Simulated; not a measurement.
A nucleus of charge 94.5 with 93 electrons, 93 electrons, occupied as [Rn] 5f6 7s1.

Calculated with a radial shooting solver on a logarithmic mesh with Libxc functionals: scalar-relativistic Kohn-Sham, PBE, spin-polarised, spherical densities, finite nucleus; open shells are filled with parallel spins first (spin-orbit coupling, left out, can overturn this in heavy ions); Fermi nuclear charge, rms radius 5.8948 fm.

Energy parts (hartree):
total: -29955.4624
kinetic: 35582.8242
electron-nucleus: -76116.0617
Hartree: 11072.9869
exchange-correlation: -495.2117

Orbitals (lengths in bohr, moments of r in powers of bohr):
| orbital | occ. | eigenvalue (hartree) | <r^4> |
|---|---|---|---|
| 1s up | 1 | -4549.245 | 1.698e-07 |
| 1s down | 1 | -4549.245 | 1.698e-07 |
| 2s up | 1 | -859.8310 | 0.00002293 |
| 2s down | 1 | -859.8303 | 0.00002293 |
| 2p up | 3 | -708.1063 | 0.00002143 |
| 2p down | 3 | -708.1057 | 0.00002143 |
| 3s up | 1 | -219.2984 | 0.0008073 |
| 3s down | 1 | -219.2755 | 0.0008072 |
| 3p up | 3 | -177.4301 | 0.0009816 |
| 3p down | 3 | -177.4061 | 0.0009815 |
| 3d up | 5 | -142.4604 | 0.0007606 |
| 3d down | 5 | -142.4417 | 0.0007604 |
| 4s up | 1 | -57.05020 | 0.01608 |
| 4s down | 1 | -57.03532 | 0.01608 |
| 4p up | 3 | -43.37869 | 0.02260 |
| 4p down | 3 | -43.36635 | 0.02259 |
| 4d up | 5 | -30.09467 | 0.02818 |
| 4d down | 5 | -30.08105 | 0.02814 |
| 4f up | 7 | -16.20819 | 0.03109 |
| 4f down | 7 | -16.18627 | 0.03098 |
| 5s up | 1 | -13.14196 | 0.2814 |
| 5s down | 1 | -13.06817 | 0.2785 |
| 5p up | 3 | -8.86819 | 0.4676 |
| 5p down | 3 | -8.77037 | 0.4619 |
| 5d up | 5 | -4.49238 | 0.9417 |
| 5d down | 5 | -4.37089 | 0.9324 |
| 5f up | 6 | -0.57117 | 9.822 |
| 5f down | 0 | -0.44575 | 12.42 |
| 6s up | 1 | -2.31798 | 6.702 |
| 6s down | 1 | -2.19303 | 6.964 |
| 6p up | 3 | -1.29546 | 16.71 |
| 6p down | 3 | -1.19696 | 17.84 |
| 7s up | 1 | -0.47705 | 265.3 |
| 7s down | 0 | -0.42250 | 274.0 |

The highest occupied level is 7s up at -12.981 eV. Summed over all electrons, <r^2> = 67.71 bohr^2, which gives a Langevin (diamagnetic) susceptibility term of -53.6 x 10^-6 cm^3/mol. The spin density at the nucleus is 230.9 e/bohr^3 (1s 0.8, 2s -1.8, 3s -16.1, 4s 15.7, 5s -65.9, 6s 47.5, 7s 250.7). The electron density at the nucleus is 8.385e+06 e/bohr^3 (large components only). Spin moment in Bohr magnetons: 7.

Timing: the calculation behind this needed 0.33 s of wall time on one thread (processor not recorded).
